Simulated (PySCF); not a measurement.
A PySCF script (with the pyscf-properties extension) for the NMR shieldings of SMILES C=C[P@H](=O)CSC, C₄H₉OPS, on a GFN2-xTB geometry:

```python
import basis_set_exchange as bse
import numpy as np
from pyscf import gto, dft
from pyscf.prop import nmr

atoms = """
C    -3.050880   -0.359109   -0.050280
C    -2.055915   -0.171035   -0.901267
P    -0.382680   -0.636056   -0.400632
O    -0.286201   -1.265301    0.917184
C     0.651891    0.869724   -0.608659
S     2.399602    0.356936   -0.604590
C     2.654416    0.124737    1.174201
H    -2.849971   -0.796261    0.915593
H    -4.074032   -0.102543   -0.273008
H    -2.193952    0.255978   -1.883548
H     0.084871   -1.426361   -1.448805
H     0.466174    1.345018   -1.569820
H     0.478104    1.579390    0.202387
H     2.573280    1.085886    1.674888
H     3.656679   -0.273930    1.291017
H     1.921017   -0.578130    1.553928
"""
names = dict.fromkeys(["C", "P", "O", "S", "H"], "pcSseg-1")
basis = {el: gto.basis.parse(bse.get_basis(n, elements=[el], fmt="nwchem")) for el, n in names.items()}
mol = gto.M(atom=atoms, basis=basis, charge=0, verbose=0)
mf = dft.RKS(mol, xc="PBE0")
mf.grids.level = 2
mf.grids.alignment = dft.numint.BLKSIZE   # the property module wants whole blocks of grid points
mf.conv_tol = 1e-9
mf.kernel()

calc = nmr.RKS(mf)   # GIAO
C = mf.mo_coeff
Co = C[:, mf.mo_occ > 0]
resp = mf.gen_response(singlet=True, hermi=2)
def vind(x):   # induced exchange potential for any number of trial vectors
    d = np.einsum("pi,xij,qj->xpq", C, 2 * x.reshape(-1, C.shape[1], Co.shape[1]), Co, optimize=True)
    return np.einsum("xpq,pi,qj->xij", resp(d - d.transpose(0, 2, 1)), C, Co, optimize=True).ravel()
mo1, _ = nmr.rhf.solve_mo1(calc, with_cphf=vind)
sigma = calc.kernel(mo1)
for i, s in enumerate(sigma):   # ppm
    w = np.linalg.eigvalsh((s + s.T) / 2)
    print("%2d %-2s iso %8.1f  s11 %8.1f  s22 %8.1f  s33 %8.1f" % (i, mol.atom_pure_symbol(i), w.mean(), *w))
```

Question: Give the expected output.

Answer: 
```
 0 C  iso     42.7  s11    -84.8  s22     31.2  s33    181.8
 1 C  iso     47.3  s11    -64.5  s22     57.2  s33    149.2
 2 P  iso    321.7  s11    242.2  s22    266.1  s33    456.9
 3 O  iso    275.6  s11    166.9  s22    309.0  s33    350.8
 4 C  iso    149.8  s11    140.6  s22    150.5  s33    158.3
 5 S  iso    557.5  s11    431.1  s22    479.7  s33    761.9
 6 C  iso    165.3  s11    146.4  s22    164.0  s33    185.6
 7 H  iso     24.9  s11     20.8  s22     23.7  s33     30.1
 8 H  iso     25.1  s11     22.1  s22     25.0  s33     28.1
 9 H  iso     25.6  s11     23.3  s22     25.1  s33     28.3
10 H  iso     24.4  s11     20.8  s22     22.7  s33     29.9
11 H  iso     29.8  s11     23.9  s22     28.9  s33     36.7
12 H  iso     29.5  s11     25.2  s22     28.8  s33     34.4
13 H  iso     29.5  s11     24.7  s22     27.1  s33     36.8
14 H  iso     29.9  s11     24.9  s22     26.6  s33     38.3
15 H  iso     28.0  s11     20.3  s22     29.3  s33     34.4
```

These numbers come from an equivalent density-fitted implementation of the same equations, which agrees with the script to about 0.01 ppm for H and up to a few tenths of a ppm for heavy atoms, so last digits may differ.

Question: Turn these shieldings into chemical shifts. δ = σ(ref) − σ, references computed at the same level: $^{13}$C (σ = 186.93 ppm), $^{1}$H (σ = 31.72 ppm) vs TMS; $^{31}$P (σ = 318.38 ppm) against H3PO4; $^{17}$O (σ = 336.08 ppm) vs H2O; CS2 for $^{33}$S (σ = 503.73 ppm).

Answer: Averaging equivalent atoms: C 0: 144.2; C 1: 139.7; C 4: 37.1; C 6: 21.6; P 2: -3.4; O 3: 60.5; S 5: -54; H 10: 7.27; H 7: 6.82; H 8: 6.65; H 9: 6.13; H 13/14/15: 2.57; H 12: 2.25; H 11: 1.90 ppm. Experimental scales use liquid or dissolved standards, which lie at an offset from isolated H2O (liquid H2O: subtract about 36 ppm) and H3PO4.

Size and cost of the density-fitted run: 178 basis functions, of the order of 70 core-seconds.
